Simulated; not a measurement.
HClGe, SMILES `[Cl][GeH]` (charge 0, multiplicity 3). This is the triplet, an excited state of chlorogermylene, whose ground state is a singlet.

Cartesian coordinates (Å):
SMILES: [GeH][Cl]
```xyz
3

Cl     1.7037    -0.2187     0.0000
Ge    -0.2710     0.6269     0.0000
H     -1.4327    -0.4082     0.0000
```
Charge 0, spin multiplicity 3.

Give the CASSCF energy and the corrected energy for frozen-core fic-MRCISD+Q@CASSCF(2e,2o)/cc-pVTZ // PBE0-D3(BJ)/def2-TZVP run with an electronic-structure code.


```
Quantity                        Result
-----------------------  -------------
CASSCF energy            -2535.4836 Ha
corrected energy         -2535.8548 Ha
weight of the reference          0.894
```
